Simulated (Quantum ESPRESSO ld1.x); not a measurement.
The numbers below are computed, except where a source is named.
Question: These are the eigenvalues of the occupied orbitals of an atom or ion with whole-number occupations (hartree). Level of theory: scalar-relativistic Kohn-Sham, revPBE, spin-unpolarised, spherical densities, point nucleus (ld1.x of Quantum ESPRESSO 7.5).

1s: -5138.90
2s: -1102.20
2p: -919.792
3s: -385.387
3p: -334.910
3d: -297.395
4s: -186.856
4p: -168.077

Which element is it, and in what charge state? The configuration may be excited.

Answer: Z = 98, californium, charge +64: Cf64+ in [Ar] 3d10 4s2 4p4. The list shows which subshells hold electrons but not how many an open one holds; the 1s level, -5138.9 hartree, gives Z - s = 101.4 by -(Z - s)^2/2, which with screening and relativity narrows Z to a few neighbours, and the depths of the outer levels then fix element, charge and occupations together.

Cost: the run behind this took 0.76 s of wall time on one thread of Intel Xeon at 2.6 GHz. The host was shared with other jobs, which can slow a run.
